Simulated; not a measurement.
`CB(O)[SiH3]` + HCl → `CB([SiH3])Cl` + H₂O at 600 K and 1 bar (ligand exchange at a B–O bond).

Isolated molecules relaxed with PBE0-D4/def2-TZVP; ΔE leaves out vibrations. CCSD(T)/CBS is the MP2 limit (def2-TZVPP, def2-QZVPP) plus CCSD(T) − MP2 in def2-TZVPP, frozen cores. This one scheme is used for every species. Each species was taken in one conformer, which may not be the lowest.

| species | CCSD(T)/CBS energy (Eh) | H − E (kJ/mol) | S (J/(mol·K)) |
| --- | --- | --- | --- |
| `CB(O)[SiH3]` | -431.35573 | 271.6 | 430.6 |
| HCl | -460.38127 | 35.4 | 207.2 |
| `CB([SiH3])Cl` | -815.34368 | 232.8 | 447.5 |
| H₂O | -76.37941 | 76.8 | 212.8 |

H − E and S are ideal-gas, rigid-rotor, harmonic terms from PBE0-D4/def2-TZVP, for one conformer and one mirror image of each species. 1 Eh = 2625.50 kJ/mol, R = 8.31446 J/(mol·K).

Q: By hand: ΔE, ΔH, ΔS and ΔG.

A: ΔE = (-815.34368) + (-76.37941) − (-431.35573) − (-460.38127) = 0.01391 Eh = 36.5 kJ/mol. Δ(H − E) = 232.8 + 76.8 − 271.6 − 35.4 = 2.6, so ΔH = 39.1 kJ/mol. ΔS = 447.5 + 212.8 − 430.6 − 207.2 = 22.5 J/(mol·K). ΔG = 39.1 − 600 × (22.5)/1000 = 25.6 kJ/mol.

Q: By hand: the equilibrium constant, and the temperature at which ΔG would vanish if ΔH and ΔS stayed fixed.

A: log₁₀ K = −ΔG/(RT ln 10) = -2.2. ΔG = 0 at ΔH/ΔS = 1738 K.

TΔS isn't small against ΔH here. A doubt of 5 kJ/mol in ΔE shifts log₁₀ K by 0.4 here. Other conformers and mirror images would add mixing entropy, several J/(mol·K) or more a flexible species. Modes under 60 cm⁻¹, often nearly free rotors, make the harmonic entropy too high. These are equilibria of isolated gas molecules and say nothing of rates. Largest T1 diagnostic: 0.013 (customary marks: 0.02 for closed shells, 0.045 for open ones).

Wall-clock times of runs on species here (2 to 11 atoms): CCSD(T)/def2-QZVPP single point (2 runs), 0.95 to 1.4 s each; PBE0-D4/def2-TZVPP single point (4 runs), 0.2 to 6.5 s each; PBE0-D4/def2-TZVP relaxation (4 runs), 0.65 s to 4.2 min each; MP2/def2-QZVPP single point (2 runs), 36 to 53 s each; CCSD(T)/def2-TZVPP single point (4 runs), 0.25 s to 4.9 min each; PBE0-D4/def2-TZVP vibrational analysis (4 runs), 0.8 s to 7.9 min each. They ran on 2 threads of Intel Xeon Platinum 8259CL (where recorded). Some hosts were shared with other jobs. The program was a development build.
